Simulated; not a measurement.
Calculated with an electronic-structure code (gas phase, PBE0-D4/def2-TZVP geometries, no zero-point term in ΔE). CBS: MP2 limit from def2 TZ/QZ plus the TZ coupled-cluster correction, frozen cores. This one scheme is used for every species. DFT in def2-TZVPP. Each species was taken in one conformer, which may not be the lowest.

Consider the ligand exchange at the Al–N bond: `[NH2][Al]([NH2])[F]` + CH₃SH → `C[S][Al]([NH2])[F]` + NH₃.

`[NH2][Al]([NH2])[F]`:

Cartesian coordinates in Å:
```
N 0.814 -1.297 -0.375
Al -0.045 0.232 -0.492
N -0.767 1.056 0.884
F -0.183 0.936 -1.979
H 1.228 -1.770 -1.161
H 0.965 -1.822 0.470
H -0.752 0.732 1.835
H -1.259 1.932 0.818
```

CH₃SH:

Cartesian coordinates in Å:
```
C -0.151 -0.453 -0.114
S -0.104 1.060 0.871
H -0.497 -0.260 -1.128
H -0.868 -1.112 0.377
H 0.819 -0.949 -0.133
H 0.801 1.713 0.127
```

`C[S][Al]([NH2])[F]`:

Cartesian coordinates in Å:
```
C -0.363 -1.847 1.084
S 1.030 -0.809 0.518
Al -0.024 0.792 -0.483
N 0.798 2.149 -1.230
F -1.674 0.723 -0.547
H -1.320 -1.469 0.731
H -0.212 -2.856 0.704
H -0.363 -1.867 2.173
H 1.795 2.280 -1.245
H 0.332 2.904 -1.705
```

NH₃:

Cartesian coordinates in Å:
```
N -0.213 0.087 0.163
H 0.395 0.853 -0.099
H 0.362 -0.602 0.632
H -0.544 -0.337 -0.695
```

| level | ΔE (kJ/mol) |
| --- | --- |
| ωB97X-V | -16.2 |
| ωB97M-V | -16.0 |
| HF/def2-TZVPP | -8.0 |
| HF/def2-QZVPP | -6.4 |

(1) What does CCSD(T)/CBS give? (An estimate is asked.)

Largest T1 diagnostic among the species: 0.011.

Answers

(1) The calculation gave: -17.6 kJ/mol. The listed levels differ from it by 1.4, 1.6, 9.6, 11.2 kJ/mol.

The D4 term adds −4.7 kJ/mol with B3LYP and −2.7 kJ/mol with PBE0; it sums over pairs of atoms, weighted by their polarisabilities, and B3LYP, whose exchange is more repulsive, gets the larger term. In def2-TZVPP, CCSD(T) changes the Hartree–Fock value by −7.6 kJ/mol (the triples alone add −3.0 kJ/mol) and MP2 changes it by −9.1 kJ/mol.

B3LYP here is the variant with VWN-RPA as its local correlation; programs differ in this.

CCSD(T)/CBS has its own doubt, a few kJ/mol and more with outer-core shells, so smaller differences from it don't rank the levels.

Wall times of runs on species here (4 to 10 atoms): B97M-V/def2-TZVPP single point (3 runs), 0.9 to 12 s each on 2 to 4 threads; CCSD(T)/def2-TZVPP single point (4 runs), 1.4 s to 2.1 min each on 2 to 4 threads, plus one NVIDIA H100 GPU for one of the runs; PBE0-D4/def2-TZVP vibrational analysis (3 runs), 7.5 s to 2.6 min each on 2 to 4 threads; MP2/def2-QZVPP single point, 17 s on 4 threads. They ran on various AMD EPYC, Arm Neoverse and Intel Xeon processors (where recorded). Some hosts and some GPUs were shared with other jobs. The program was a development build.
